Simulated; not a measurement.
Fr48+, configuration [Kr] 4d3.

Method: scalar-relativistic Kohn-Sham, PBE, spin-unpolarised, spherical densities, point nucleus; computed with a radial shooting solver on a logarithmic mesh with Libxc functionals.

Energy parts (hartree):
| part | energy |
|---|---|
| total | -22640.1800 |
| kinetic | 26330.2986 |
| electron-nucleus | -53248.7633 |
| Hartree | 4607.9892 |
| exchange-correlation | -329.7044 |

Orbitals (lengths in bohr, moments of r in powers of bohr; r(90%) holds 90 % of the orbital's charge):
orbital  occ.  eigenvalue (hartree)  r(90%)      <r^2>       <r^4>
1s          2             -3815.883  0.0272  0.0003051   2.616e-07
2s          2             -770.4998  0.0968   0.004588  0.00003668
2p          6             -664.7838  0.0934   0.003999  0.00003180
3s          2             -254.0793   0.232    0.02880    0.001240
3p          6             -224.1157   0.240    0.03009    0.001401
3d         10             -196.7319   0.225    0.02473    0.001047
4s          2             -116.5831   0.454     0.1156     0.01856
4p          6             -105.5982   0.476     0.1262     0.02240
4d          3             -94.75859   0.482     0.1258     0.02304

The highest occupied level is 4d at -2578.5 eV. The density falls to 0.001 e/bohr^3 at r = 0.90 bohr. For comparison, the ionisation energy in NIST's Atomic Spectra Database is 2631 eV (theoretical). In exact Kohn-Sham theory the highest level is minus the ionisation energy, but local and semilocal functionals leave it too shallow, through self-interaction and a potential that decays too fast; potentials with the right tail come closer. Summed over all electrons, <r^2> = 1.885 bohr^2, which gives a Langevin (diamagnetic) susceptibility term of -1.49 x 10^-6 cm^3/mol.

Beside tabulated values, note that spin-unpolarised runs miss the spin-polarisation part of the exchange energy of open shells, and scalar-relativistic runs lack spin-orbit coupling.

The run behind this took 0.12 s on one thread (processor not recorded).
